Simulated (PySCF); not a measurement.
This PySCF input asks for the NMR shieldings of `[SiH3][C@H](CC#N)CCl`, C4H8ClNSi; the geometry comes from GFN2-xTB.

```python
import basis_set_exchange as bse
import numpy as np
from pyscf import gto, dft
from pyscf.prop import nmr

atoms = """
N     2.422113    1.297637   -0.889355
C     1.839340    0.705770   -0.103347
C     1.091628   -0.047302    0.868173
C    -0.329679   -0.361037    0.374058
Si   -1.339329    1.238341    0.040702
C    -0.285144   -1.231486   -0.863732
Cl    0.462662   -2.828597   -0.519604
H     1.049508    0.529125    1.796334
H     1.635213   -0.978568    1.063047
H    -0.826476   -0.927774    1.168944
H    -0.719957    1.989483   -1.044388
H    -1.334238    2.004699    1.286910
H    -2.701366    0.837763   -0.308522
H     0.316594   -0.776738   -1.650788
H    -1.285285   -1.443329   -1.240343
"""
names = dict.fromkeys(["N", "C", "Si", "Cl", "H"], "pcSseg-1")
basis = {el: gto.basis.parse(bse.get_basis(n, elements=[el], fmt="nwchem")) for el, n in names.items()}
mol = gto.M(atom=atoms, basis=basis, charge=0, verbose=0)
mf = dft.RKS(mol, xc="PBE0")
mf.grids.level = 2
mf.grids.alignment = dft.numint.BLKSIZE   # the property module wants whole blocks of grid points
mf.conv_tol = 1e-9
mf.kernel()

calc = nmr.RKS(mf)   # GIAO
C = mf.mo_coeff
Co = C[:, mf.mo_occ > 0]
resp = mf.gen_response(singlet=True, hermi=2)
def vind(x):   # induced exchange potential for any number of trial vectors
    d = np.einsum("pi,xij,qj->xpq", C, 2 * x.reshape(-1, C.shape[1], Co.shape[1]), Co, optimize=True)
    return np.einsum("xpq,pi,qj->xij", resp(d - d.transpose(0, 2, 1)), C, Co, optimize=True).ravel()
mo1, _ = nmr.rhf.solve_mo1(calc, with_cphf=vind)
sigma = calc.kernel(mo1)
for i, s in enumerate(sigma):   # ppm
    w = np.linalg.eigvalsh((s + s.T) / 2)
    print("%2d %-2s iso %8.1f  s11 %8.1f  s22 %8.1f  s33 %8.1f" % (i, mol.atom_pure_symbol(i), w.mean(), *w))
```

Q: What does it print?

A: 
```
 0 N  iso    -38.2  s11   -212.1  s22   -203.7  s33    301.1
 1 C  iso     64.7  s11    -51.0  s22    -46.5  s33    291.7
 2 C  iso    169.4  s11    153.4  s22    172.3  s33    182.5
 3 C  iso    159.7  s11    149.2  s22    157.4  s33    172.5
 4 Si iso    417.6  s11    388.9  s22    401.4  s33    462.6
 5 C  iso    134.6  s11     97.9  s22    137.4  s33    168.4
 6 Cl iso    848.7  s11    626.1  s22    836.6  s33   1083.4
 7 H  iso     29.5  s11     24.8  s22     27.3  s33     36.3
 8 H  iso     28.3  s11     23.4  s22     28.1  s33     33.4
 9 H  iso     30.3  s11     26.5  s22     28.5  s33     36.0
10 H  iso     27.6  s11     23.9  s22     26.9  s33     32.0
11 H  iso     27.9  s11     24.3  s22     25.7  s33     33.6
12 H  iso     28.0  s11     24.2  s22     26.2  s33     33.6
13 H  iso     27.7  s11     22.7  s22     27.9  s33     32.5
14 H  iso     27.9  s11     20.4  s22     29.3  s33     34.0
```

These numbers come from an equivalent density-fitted implementation of the same equations, which agrees with the script to about 0.01 ppm for H and up to a few tenths of a ppm for heavy atoms, so last digits may differ.

Q: Turn these shieldings into chemical shifts. Chemical shifts δ = σref − σ; 15N (σref 267.73) vs NH3; 13C (σref 186.93), 29Si (σref 349.16), 1H (σref 31.72) against TMS; HCl for 35Cl (σref 949.78), all at this level.

A: Averaging equivalent atoms: N 0: 306.0; C 1: 122.2; C 5: 52.3; C 3: 27.2; C 2: 17.5; Si 4: -68.5; Cl 6: 101; H 13: 4.00; H 10/11/12: 3.90; H 14: 3.82; H 8: 3.44; H 7: 2.26; H 9: 1.38 ppm. Experimental scales use liquid or dissolved standards, which lie at an offset from isolated NH3 (liquid NH3: subtract about 20 ppm). Unscaled 15N shifts of sp2 nitrogen come out 20 to 40 ppm too high even then.

Size and cost of the density-fitted run: 173 basis functions, 46 s wall time on 1 thread of an Arm Neoverse N1, shared host; peak memory 0.79 GiB.
